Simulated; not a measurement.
All-electron atom: the actinium ion Ac43+ in [Kr] 4d9 5d1 (not the ground configuration). Method: Dirac Kohn-Sham, BLYP, spin-unpolarised, spherical densities, finite nucleus; open shells fill j = l - 1/2 first; Fermi nuclear charge, rms radius 5.6697 fm; computed with a radial shooting solver on a logarithmic mesh with Libxc functionals.

Unscreened Slater integrals over Kohn-Sham orbitals (eV). Large and small components are both included. Empty in this configuration: 5s1/2.

| integral | value |
|---|---|
| F0(5d3/2,5d3/2) | 40.390 |
| F2(5d3/2,5d3/2) | 20.883 |
| F0(5d3/2,4d5/2) | 48.849 |
| F2(5d3/2,4d5/2) | 17.367 |
| G2(5d3/2,4d5/2) | 5.3125 |
| G4(5d3/2,4d5/2) | 4.6754 |
| F0(5d3/2,4d3/2) | 49.114 |
| F2(5d3/2,4d3/2) | 17.160 |
| G0(5d3/2,4d3/2) | 4.3706 |
| G2(5d3/2,4d3/2) | 5.3950 |
| F0(5d3/2,4p3/2) | 48.645 |
| F2(5d3/2,4p3/2) | 17.283 |
| G1(5d3/2,4p3/2) | 3.8040 |
| G3(5d3/2,4p3/2) | 4.1498 |
| F0(5d3/2,5s1/2) | 41.793 |
| G2(5d3/2,5s1/2) | 20.990 |
| F0(4d5/2,4d5/2) | 72.567 |
| F2(4d5/2,4d5/2) | 36.882 |
| F4(4d5/2,4d5/2) | 25.107 |
| F0(4d5/2,4d3/2) | 73.388 |
| F2(4d5/2,4d3/2) | 37.200 |
| G2(4d5/2,4d3/2) | 36.915 |
| G4(4d5/2,4d3/2) | 25.141 |
| F0(4d5/2,4p3/2) | 72.027 |
| F2(4d5/2,4p3/2) | 36.716 |
| G1(4d5/2,4p3/2) | 45.205 |
| G3(4d5/2,4p3/2) | 29.061 |
| F0(4d5/2,5s1/2) | 51.419 |
| G2(4d5/2,5s1/2) | 6.0461 |
| F0(4d3/2,4d3/2) | 74.251 |
| F2(4d3/2,4d3/2) | 37.593 |
| F0(4d3/2,4p3/2) | 72.814 |
| F2(4d3/2,4p3/2) | 36.945 |
| G1(4d3/2,4p3/2) | 44.784 |
| G3(4d3/2,4p3/2) | 28.895 |
| F0(4d3/2,5s1/2) | 51.690 |
| G2(4d3/2,5s1/2) | 5.8337 |
| F0(4p3/2,4p3/2) | 71.723 |
| F2(4p3/2,4p3/2) | 37.159 |
| F0(4p3/2,5s1/2) | 51.291 |
| G1(4p3/2,5s1/2) | 5.4511 |
| F0(5s1/2,5s1/2) | 43.482 |

The run behind this took 0.12 s (wall time) on one thread (processor not recorded).
